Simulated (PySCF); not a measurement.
## How methods differ on the ionisation energy of Hs(102+)

Hs(102+) [He] 2s2 2p2 (3P) → Hs(103+) [He] 2s2 2p1 (2P), as a difference of total energies. Calculation: PySCF 2.14, in an uncontracted even-tempered set (17 s from 110 bohr⁻², ratio 2.2; 14 p from 140 bohr⁻², ratio 2.2; 5 d from 500 bohr⁻², ratio 2.4; 5 f from 740 bohr⁻², ratio 2.4; 4 g from 1100 bohr⁻², ratio 2.4); the spin-free X2C one-electron Hamiltonian (Gaussian nucleus). Correlated levels: nothing frozen; virtual orbitals above 40 to 60 times the deepest correlated orbital energy dropped. The calculations carry no spin-orbit coupling.

| method | ionisation energy (eV) |
| --- | --- |
| UHF | 40656.8 |
| LDA | 40642.3 |
| PBE | 40654.0 |
| PBE0 | 40655.0 |
| r2SCAN | 40664.9 |
| BP86 | 40657.9 |
| MN15 | 40664.2 |
| MP2 (all electrons) | 40657.7 |
| SCS-MP2 (all electrons) | 40657.3 |

Spin-orbit coupling is strong in these open shells (close to jj coupling). The scalar numbers leave it out and a first-order estimate fails, so it can dominate the gap to the real levels.

For this ion Breit and QED terms and the two-electron picture change, all absent here, outweigh the differences among the correlated methods.

For comparison: 47300 ± 500 eV (theoretical estimate listed by NIST; NIST Atomic Spectra Database, ionization energies).
